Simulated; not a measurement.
Input (RPA@PBE/cc-pVTZ):

Input:
```yaml
crystal:
  periodic: [false, false, false]
  atoms:
    - {symbol: C, position_ang: [-1.95105108, 0.13248936, -0.04399183]}
    - {symbol: C, position_ang: [-0.50694792, 0.29325068, 0.31313964]}
    - {symbol: C, position_ang: [0.50694792, -0.29325068, -0.31313964]}
    - {symbol: C, position_ang: [1.95105108, -0.13248936, 0.04399183]}
    - {symbol: H, position_ang: [-2.07809854, -0.53645292, -0.89653654]}
    - {symbol: H, position_ang: [-2.40593983, 1.09501804, -0.29633442]}
    - {symbol: H, position_ang: [-2.52350439, -0.27380771, 0.79522323]}
    - {symbol: H, position_ang: [-0.28987359, 0.94664166, 1.15587905]}
    - {symbol: H, position_ang: [0.28987359, -0.94664166, -1.15587905]}
    - {symbol: H, position_ang: [2.07809854, 0.53645292, 0.89653654]}
    - {symbol: H, position_ang: [2.52350439, 0.27380771, -0.79522323]}
    - {symbol: H, position_ang: [2.40593983, -1.09501804, 0.29633442]}
basis:
  gaussian:
    orbitals: cc-pVTZ
hamiltonian:
  xc: pbe
magnetization: {spin_polarized: false}
correlation: {method: rpa, electrons: outside_noble_gas}
```

End of the output:

```
integrals: 0.48 GiB planned
1298 factors; integrals over basis functions are off by at most 9.1e-4 eV
mean field: 1.29 GiB planned
mean field evaluation 1: about -4258.9597 eV, gradient 7.8e1 eV
mean field evaluation 2: about -4258.9467 eV, gradient 7.8e1 eV
mean field evaluation 4: about -4273.3212 eV, gradient 9.2e0 eV
mean field evaluation 8: about -4273.5524 eV, gradient 1.5e-1 eV
mean field evaluation 16: about -4273.5524 eV, gradient 1.0e-6 eV
mean field -4273.55243849 eV, -157.0501553968 hartree, gradient 2.3e-6 eV, S^2 0.000000; 0 other end points of the search recorded, 0 dependent functions left out
4 core orbitals not correlated
reference -4248.55065690 eV, -156.1313568701 hartree; 12, 12 occupied and 216, 216 virtual orbitals, 1298 factors
Total energy: -4280.05925439 eV, -157.2892764706 hartree
```
